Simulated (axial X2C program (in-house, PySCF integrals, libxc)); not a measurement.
**Which molecule has these constants?**

All values come from calculations with an in-house all-electron X2C program for linear molecules (integrals from PySCF), spin-free (one-electron X2C) or two-component (2c: spin–orbit coupling with atomic mean-field Coulomb and Gaunt terms, which also bring small scalar terms), in Dyall basis sets with cores contracted in-house; open shells are unrestricted.

A two-component PBE0 calculation in a Dyall 3-zeta basis gave Re = 2.079 Å, ωe = 528.1 cm⁻¹, De = 4.34 eV, dipole magnitude 0.86 D, Ω = 1/2.

**Question.** Which molecule is it?
A. SiI
B. SiCl
C. SiAt
D. SiBr

**Answer.** B. The others have SiBr 2.233 Å and 421.5 cm⁻¹ (Ω = 1/2); SiAt 2.556 Å and 322.5 cm⁻¹ (Ω = 1/2); SiI 2.449 Å and 361.2 cm⁻¹ (Ω = 1/2).

Each entry is the lowest single determinant of a limited PBE0 search at one distance. De goes to single-determinant-based atoms at the same level (for ions the charge split of lowest energy) and is withheld (n/a) where an atom does not fit its ground term or J level. Main or longest-lived isotopes. Some light 2c atoms are not at their ground J level, so De misses part of their lowering (0.04 eV or less). The functionals have no current term, which raises determinants with orbital currents.

Cost: 4 timed runs behind this (inputs of 2 atoms) needed 2.4 to 9.8 s of wall time each, on one thread of Arm Neoverse V1 or Intel Xeon at 2.3 GHz (where recorded). Some hosts were shared with other jobs.
